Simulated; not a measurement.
Species: Ce XII. Configuration: [Ar] 3d10 4s1 4p6 4d10 5s2 (not the ground configuration). All-electron calculation, non-relativistic Kohn-Sham, PBE, spin-polarised, spherical densities, point nucleus; open shells are filled with parallel spins first (spin-orbit coupling, left out, can overturn this in heavy ions); relativity is left out, which matters for an element this heavy. Program: a radial shooting solver on a logarithmic mesh with Libxc functionals.

X-ray form factor f0, the Fourier transform of the density (f0(0) = 47):

| sin(theta)/lambda (1/angstrom) | f0 (electrons) |
|---|---|
| 0.05 | 46.727 |
| 0.1 | 45.929 |
| 0.15 | 44.670 |
| 0.2 | 43.043 |
| 0.25 | 41.152 |
| 0.3 | 39.106 |
| 0.4 | 34.899 |
| 0.5 | 30.939 |
| 0.6 | 27.464 |
| 0.8 | 22.136 |
| 1 | 18.632 |
| 1.25 | 15.746 |
| 1.5 | 13.469 |
| 2 | 9.517 |

Run time: the calculation behind this needed 0.23 s on one thread (processor not recorded).
